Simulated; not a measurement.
Species: F3+. Configuration: [He] 2s2 2p2.

Calculated with a radial shooting solver on a logarithmic mesh with Libxc functionals: scalar-relativistic Kohn-Sham, PBEsol, spin-polarised, spherical densities, finite nucleus; open shells are filled with parallel spins first; Fermi nuclear charge, rms radius 2.8976 fm.

Energy parts (eV):
part                     energy
total                 -2591.037
kinetic                2590.931
electron-nucleus      -5808.990
Hartree                 850.298
exchange-correlation   -223.276

Orbitals (lengths in bohr, moments of r in powers of bohr):
| orbital | occ. | eigenvalue (eV) | <r> |
|---|---|---|---|
| 1s up | 1 | -739.5661 | 0.1766 |
| 1s down | 1 | -737.1971 | 0.1760 |
| 2s up | 1 | -93.1004 | 0.8713 |
| 2s down | 1 | -87.4418 | 0.8889 |
| 2p up | 2 | -74.9503 | 0.8189 |
| 2p down | 0 | -68.8612 | 0.8454 |

The highest occupied level is 2p up at -74.950 eV. Summed over all electrons, <r^2> = 3.576 bohr^2, which gives a Langevin (diamagnetic) susceptibility term of -2.83 x 10^-6 cm^3/mol.

Run on one thread of a shared host, so times are rough (Arm Neoverse N1): 0.09 s of CPU time, 0.09 s wall, 13 iterations on 2189 mesh points.
